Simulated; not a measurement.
`O[Si](O)(O)[O][GaH2]` + PH₃ → `[PH2][GaH2]` + `O[Si](O)(O)O`  (ligand exchange at a Ga–O bond)

Isolated molecules relaxed with PBE0-D4/def2-TZVP; ΔE leaves out vibrations. CCSD(T)/CBS adds triple-zeta CCSD(T) − MP2 to the extrapolated MP2 energy (def2 sets, frozen cores). This one scheme is used for every species. Functionals use def2-TZVPP. HSE06 is defined as in plane-wave codes. For Ga outer-core shells are correlated without core-valence functions, which leaves a few kJ/mol of doubt a bond. Scalar relativity is left out up to krypton. Each species was taken in one conformer, which may not be the lowest. Close contacts that the SMILES don't draw, and that count in the energies: Ga···O 2.20 Å in `O[Si](O)(O)[O][GaH2]`.

```json
{"level": "PBE-D4", "ΔE (kcal/mol)": "8.2", "difference from CCSD(T)/CBS": "-3.1"}
{"level": "PBE0-D4", "ΔE (kcal/mol)": "8.6", "difference from CCSD(T)/CBS": "-2.7"}
{"level": "r2SCANh-D4", "ΔE (kcal/mol)": "10.8", "difference from CCSD(T)/CBS": "-0.5"}
{"level": "HSE06-D4", "ΔE (kcal/mol)": "8.5", "difference from CCSD(T)/CBS": "-2.8"}
{"level": "PBE-QIDH", "ΔE (kcal/mol)": "10.7", "difference from CCSD(T)/CBS": "-0.6"}
{"level": "revPBE", "ΔE (kcal/mol)": "6.1", "difference from CCSD(T)/CBS": "-5.2"}
{"level": "BLYP", "ΔE (kcal/mol)": "8.2", "difference from CCSD(T)/CBS": "-3.1"}
{"level": "PBE0", "ΔE (kcal/mol)": "7.9", "difference from CCSD(T)/CBS": "-3.4"}
{"level": "r2SCANh", "ΔE (kcal/mol)": "10.6", "difference from CCSD(T)/CBS": "-0.7"}
{"level": "HF/def2-SVP", "ΔE (kcal/mol)": "14.0", "difference from CCSD(T)/CBS": "2.7"}
{"level": "MP2/def2-SVP", "ΔE (kcal/mol)": "17.9", "difference from CCSD(T)/CBS": "6.6"}
{"level": "CCSD/def2-SVP", "ΔE (kcal/mol)": "17.3", "difference from CCSD(T)/CBS": "6.0"}
{"level": "CCSD(T)/def2-SVP", "ΔE (kcal/mol)": "17.9", "difference from CCSD(T)/CBS": "6.6"}
{"level": "CCSD(T)/def2-TZVPP", "ΔE (kcal/mol)": "12.9", "difference from CCSD(T)/CBS": "1.6"}
{"level": "HF/CBS(def2)", "ΔE (kcal/mol)": "10.9", "difference from CCSD(T)/CBS": "-0.4"}
{"level": "MP2/CBS(def2)", "ΔE (kcal/mol)": "11.4", "difference from CCSD(T)/CBS": "0.1"}
{"level": "CCSD(T)/CBS", "ΔE (kcal/mol)": "11.3", "difference from CCSD(T)/CBS": "0"}
```

Question: What do rigid-rotor, harmonic-oscillator terms from PBE0-D4/def2-TZVP frequencies (298.15 K, 1 bar) make of the CCSD(T)/CBS value? (Best estimate.)

Answer: The calculation gave: ΔZPE = +1.0 kcal/mol, ΔH = +12.3 kcal/mol, ΔS = 26 J/(mol·K), ΔG = +10.4 kcal/mol.

Largest T1 diagnostic among the species: 0.014.

The D4 term adds +1.3 kcal/mol with B3LYP and +0.8 kcal/mol with PBE0; it sums over pairs of atoms, weighted by their polarisabilities, and B3LYP, whose exchange is more repulsive, gets the larger term. In def2-TZVPP, CCSD(T) changes the Hartree–Fock value by +2.0 kcal/mol (the triples alone add +0.4 kcal/mol) and MP2 changes it by +2.0 kcal/mol.

B3LYP here is the variant with VWN-RPA as its local correlation; programs differ in this.

CCSD(T)/CBS has its own doubt, a few kJ/mol and more with outer-core shells, so smaller differences from it don't rank the levels.

Wall times of runs on species here (4 to 11 atoms): CCSD(T)/def2-SVP single point (4 runs), 0.2 to 9 s each on 2 threads, plus one NVIDIA H100 GPU for one of the runs; PBE-D4/def2-TZVPP single point (4 runs), 0.7 to 8.5 s each on 2 threads, plus one NVIDIA H100 GPU for one of the runs; PBE0-D4/def2-TZVPP single point (4 runs), 0.65 to 14 s each on 2 threads, plus one NVIDIA H100 GPU for one of the runs; CCSD(T)/def2-TZVPP single point (4 runs), 1 to 26 s each on 2 threads, plus one NVIDIA H100 GPU for 2 of the runs; PBE0-D4/def2-TZVP relaxation (4 runs), 2.5 to 44 s each on 2 threads, plus one NVIDIA H100 GPU for one of the runs; PBE0-D4/def2-TZVP vibrational analysis (4 runs), 8.5 s to 4.1 min each on 2 threads, plus one NVIDIA H100 GPU for one of the runs. They ran on AMD EPYC 7R13 or Arm Neoverse N1 (where recorded). Some hosts and some GPUs were shared, and the program was a development build.
